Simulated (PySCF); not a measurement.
H₅PSi, SMILES [SiH3]P. Atoms are numbered in the order given.

```xyz
7

Si    -1.0967    -0.0069     0.0000
P      1.1674     0.1185     0.0000
H     -1.5925     0.6959     1.2062
H     -1.5925     0.6959    -1.2062
H     -1.6210    -1.3928     0.0000
H      1.3238    -0.8394     1.0358
H      1.3238    -0.8394    -1.0358
```

The structure is a stationary point at B3LYP-D3(BJ)/def2-TZVP.

Computed with M06-2X/def2-TZVPD in PySCF.

ESP charges are fitted to the potential on shells at 1.4 to 2.0 van der Waals radii. Atomic charges (e):

```
atom    IAO  ESP fit  meta-Löwdin
----  -----  -------  -----------
Si1    0.46        …         0.38
P2    -0.09        …        -0.14
H3    -0.12        …        -0.09
H4    -0.12        …        -0.09
H5    -0.12        …        -0.09
H6    -0.01        …         0.01
H7    -0.01        …         0.01
```

**Question.** Some entries are withheld; supply them. (Estimate from the structure and the level; the computed values follow.)

**Answer.** 
- Si1, ESP fit: 0.21
- P2, ESP fit: -0.24
- H3, ESP fit: -0.03
- H4, ESP fit: -0.03
- H5, ESP fit: -0.07
- H6, ESP fit: 0.09
- H7, ESP fit: 0.09
